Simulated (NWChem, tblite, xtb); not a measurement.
**How methods differ on C2H4NOSi (SMILES C[SiH]N=C=O)**

C2H4NOSi: 9 atoms, total charge 0, spin state doublet. SMILES: `C[SiH]N=C=O`. The shape is that of a PBE0-D4/def2-TZVP optimisation. This is one conformer, not always the lowest.

```xyz
9

C    -0.2308    0.9365    1.2333
Si   -0.0191    0.7173   -0.6069
N     0.1470   -0.9512   -0.9666
C    -0.0277   -2.0223   -1.4657
O    -0.1741   -3.0811   -1.9309
H     0.6250    0.5106    1.7654
H    -1.1381    0.4426    1.5856
H    -0.2982    1.9986    1.4794
H     1.2045    1.4027   -1.1105
```

Quantity: the dipole moment, in D. The values are calculated.

```tsv
level	kind	program	value (D)
IPEA1-xTB	semi-empirical	tblite	2.64
GFN2-xTB	semi-empirical	xtb	3.25
GFN0-xTB	semi-empirical	xtb	1.60
GFN1-xTB	semi-empirical	xtb	3.51
UHF/STO-3G	Hartree–Fock	NWChem	3.09
UHF/3-21G	Hartree–Fock	NWChem	2.94
UHF/def2-SVP	Hartree–Fock	NWChem	2.72
UB3LYP/6-31G* (Cartesian functions)	global hybrid	NWChem	2.47
UPBE0/def2-SVP	global hybrid	NWChem	2.47
```

The values span 1.60 to 3.51 D. Magnitudes only. Sets without polarisation functions give poor dipoles. Without the sets that lack polarisation functions the rows with a basis span only 2.47 to 2.72 D.

Wall-clock times with 9 atoms in the input: NWChem (5 runs), 4.8 to 67 s each. They ran on one thread of various Arm Neoverse and Intel Xeon processors. Each time covers all that its run computed. The hosts were shared, so the times are rough.
